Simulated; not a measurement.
# Abstraction of F: CHBr2F + CHBrCl → CHBr2 + CHBrClF

Species: CHBr2F (dibromofluoromethane) `FC(Br)Br`, singlet; CHBrCl `Cl[CH]Br`, doublet; CHBr2 `Br[CH]Br`, doublet; CHBrClF (bromochlorofluoromethane) `FC(Cl)Br`, singlet. A radical takes F: the energy is the difference in strength between two C–F bonds in different surroundings.

Shapes, held fixed at every level: PBE0-D4/def2-TZVP. Programs: an electronic-structure code. The zero-point and thermal change to 298 K, harmonic and unscaled (PBE0-D4/def2-TZVP), is +0.1 kJ/mol.

```tsv
level	kind	ΔH(298 K) (kJ/mol)	less CCSD(T)/def2-TZVPP	core time (sum over the molecules)
HF/def2-SVP	Hartree–Fock	-8.8	-4.8	–
HF/def2-TZVPP	Hartree–Fock	-5.2	-1.2	–
PBE-D4/def2-TZVPP	GGA	-1.1	+2.9	23 s
r2SCAN-D4/def2-TZVPP	meta-GGA	-1.7	+2.3	56 s
PBE0-D4/def2-TZVPP	global hybrid	-2.0	+2.0	31 s
wB97X-V/def2-TZVPP	range-separated hybrid	-2.6	+1.4	79 s
CCSD(T)/def2-SVP	coupled cluster or CI	-6.5	-2.5	50 s
CCSD(T)/def2-TZVPP	coupled cluster or CI	-4.0	0.0	11 min
```

The highest level, CCSD(T)/def2-TZVPP, gives ΔH(298 K) = -4.0 kJ/mol; the levels span -8.8 to -1.1. The column of differences is taken from that level and isn't an error. No measured value is set beside it here. Open shells run unrestricted unless RO is named. Relativity is left out for Br unless named. Correlated rows may include outer-core shells of Br, which these sets cover unevenly. Core time is wall time times threads, on shared x86 and Arm servers, and rough.

Run times: 28 timed runs behind this (inputs of 4 to 5 atoms) took 1.5 to 87 s of wall time each (median 5.5 s), on 2 to 4 threads of Arm Neoverse V1 (where recorded). For example: PBE-D4/def2-TZVPP single point (4 runs), 1.5 to 4 s each; CCSD(T)/def2-TZVPP single point (4 runs), 49 to 87 s each. The times give a sense of scale, and aren't a controlled comparison. Some hosts were shared, so the times are rough. The program was a development build.
